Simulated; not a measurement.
Results of a calculation; reference values are marked as such.
Species: the astatine ion At2+. Configuration: [Hg] 6p3. Code: a radial shooting solver on a logarithmic mesh with Libxc functionals. Model: Dirac Kohn-Sham, LDA (Slater exchange, VWN5 correlation), spin-unpolarised, spherical densities, finite nucleus; open shells fill j = l - 1/2 first; Fermi nuclear charge, rms radius 5.5391 fm.

Normalised radial functions P(r) = r R(r) (large component), r in bohr:

r	5p3/2	5d5/2
0.0009247	0.0018	0.0000
0.001253	0.0031	0.0000
0.001698	0.0055	0.0000
0.002283	0.0094	0.0001
0.003095	0.0161	0.0002
0.004194	0.0274	0.0005
0.005639	0.0451	0.0012
0.007642	0.0735	0.0027
0.01036	0.1160	0.0062
0.01392	0.1731	0.0134
0.01887	0.2446	0.0286
0.02558	0.3135	0.0581
0.03439	0.3439	0.1090
0.0466	0.2828	0.1904
0.06316	0.0815	0.2939
0.08492	-0.2204	0.3762
0.1151	-0.4626	0.3569
0.156	-0.3624	0.1431
0.2097	0.1373	-0.2278
0.2842	0.6480	-0.5368
0.3821	0.5271	-0.4524
0.5178	-0.2983	0.0972
0.7018	-1.0965	0.7615
0.9436	-1.1915	1.0675
1.279	-0.7284	0.9059
1.733	-0.2641	0.5182
2.33	-0.0567	0.2060
3.158	-0.0058	0.0503
4.28	-0.0002	0.0067
5.754	0.0000	0.0004
7.798	0.0000	0.0000

5p3/2: eigenvalue -127.13 eV, 3 radial nodes at r = 0.0688, 0.196, 0.471 bohr, <r> = 0.920 bohr, 90 % of the charge inside 1.32 bohr. 5d5/2: eigenvalue -56.223 eV, 2 radial nodes at r = 0.176, 0.496 bohr, <r> = 1.14 bohr, 90 % of the charge inside 1.69 bohr.

The calculation behind this needed 0.17 s of wall time on one thread of Arm Neoverse V2. The host was shared, so the time is rough.
